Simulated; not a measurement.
**Energy profile**

The step: CH₆Cl₂Si₂ ([CH3][Si]([SiH3])([Cl])[Cl]) + HCl → CH₄Cl₂Si ([CH3][SiH]([Cl])[Cl]) + SiH₃Cl ([SiH3][Cl]); bonds formed: Si1–H6, Si2–Cl7; bonds broken: Si1–Si2, H6–Cl7 (atoms numbered as in the saddle structure below).

```
13
angstrom
Si -0.8684 0.1838 -0.1439
Si 0.7499 -1.4573 1.1500
Cl -1.8851 -1.2719 -1.1415
Cl -1.9030 0.8209 1.4897
C -0.4554 1.5883 -1.2626
H 0.8056 -0.1270 0.1280
Cl 2.5541 0.0921 -0.0189
H 1.3626 -2.5302 0.3502
H 1.3760 -0.9796 2.3930
H -0.6275 -1.9206 1.5131
H 0.1408 1.2260 -2.1021
H 0.1275 2.3343 -0.7197
H -1.3772 2.0413 -1.6353
```

Electronic energies by CCSD(T) at an estimated basis limit (MP2 extrapolated from triple and quadruple zeta, plus CCSD(T) − MP2 in triple zeta), on PBE0-D4/def2-TZVP structures; CH7Cl3Si2, closed shell; no counterpoise correction. Program: an electronic-structure code. Basis: def2-TZVPP and def2-QZVPP. Cores are frozen in the correlated methods. Extrapolation: Hartree–Fock as exp(−7.88 √X), correlation as X^−2.97.

Question: Give the profile in eV, counted from the separated reactants. (Judge from chemistry; the value comes from the calculation.)

Answer: The calculation gives:
| point | eV |
| --- | --- |
| separated: CH6Cl2Si2 (linked as [CH3][Si]([SiH3])([Cl])[Cl]; Si1, Si2, Cl3, Cl4, C5, H8, H9, H10, H11, H12, H13; singlet) + HCl (H6, Cl7; singlet) | 0.000 |
| start structure | -0.075 |
| saddle | 1.631 |
| end structure | -1.097 |
| separated: CH4Cl2Si (linked as [CH3][SiH]([Cl])[Cl]; Si1, Cl3, Cl4, C5, H6, H11, H12, H13; singlet) + SiH3Cl (linked as [SiH3][Cl]; Si2, Cl7, H8, H9, H10; singlet) | -0.960 |

The T1 diagnostic stays at or below 0.012.

For scale, one of the runs: CCSD(T)/def2-TZVPP, 339 basis functions, launched by `dft run in.yaml --threads 4 --pin off --events-out ev --progress --plain --max-ram 46080MiB --backend cuda --devices 0, --max-vram 37GiB`. The run took 11 s on 4 CPU threads of an AMD EPYC 7R13 and a share of one NVIDIA H100 (shared host), with 0.88 GiB of host memory at its peak.
